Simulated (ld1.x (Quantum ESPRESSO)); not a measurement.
Building the PAW potential for N (Z = 7) (LDA (PZ), scalar-relativistic).

ld1.x (Quantum ESPRESSO) 7.5 input, shortened:

```
&input
   title='N', zed=7., rel=1, dft='PZ', iswitch=3,
   config='[He] 2s1.75 2p3.25 3d-2'
 /
 &inputp
   pseudotype=3, lpaw=.true., tm=.true., lloc=-1, rcloc=0.90,
   nlcc=.true., new_core_ps=.true.,
   which_augfun='PSQ', rmatch_augfun_nc=.true.
 /
5
2S  1  0   1.75   0.00  0.85  1.00  0.0
2S  1  0   0.00  -0.45  0.85  1.00  0.0
2P  2  1   3.25   0.00  0.95  1.30  0.0
2P  2  1   0.00   1.50  0.95  1.30  0.0
3D  3  2  -2.00   0.05  0.90  1.25  0.0
 &test
   configts(1)='2s1.75 2p3.25'
 /
```

All-electron outer shells of the reference configuration (LDA (PZ), scalar-relativistic, ld1.x):

| shell | level (eV) | outermost node (bohr) | outermost maximum (bohr) |
| --- | --- | --- | --- |
| 1s | -381.71 | – | 0.15 |
| 2s | -18.54 | 0.32 | 1.02 |
| 2p | -7.34 | – | 0.97 |

(1) Estimate the cutoffs (Ry, on a coarse ladder) from which the occupation-weighted sum of valence levels, in a spherical-Bessel basis at the reference potential, stays within 10 and 1 mRy of its value at 400 Ry.

(2) Does the potential have ghost states?

(3) Is the overlap operator S = 1 + Σ q|β⟩⟨β| positive definite (Bessel basis up to 400 Ry)?

(4) Which valence shell sets the plane-wave cutoff?

(5) Tests: 2s2 2p3; 2s2 2p2; 2s2 2p1; 2s0 2p5; 2s2 2p2.5; 2s2 2p3.3; 2s1 2p3. Which has the largest error in its energy relative to the reference configuration, and how large is it?

Results:

(1) 40 Ry and 55 Ry.

(2) No extra level below or beside the all-electron valence levels (s, p, d, f tested).

(3) Yes: its lowest eigenvalue is 0.23 (d channel).

(4) 2p: its level needs 45 Ry to come within 1 mRy, against 30 Ry for 2s.

(5) 2s0 2p5, with -1.8 meV (all-electron minus pseudo) on +19.66 eV.

The calculation behind this took 2.3 s (wall time) on one thread (processor not recorded).
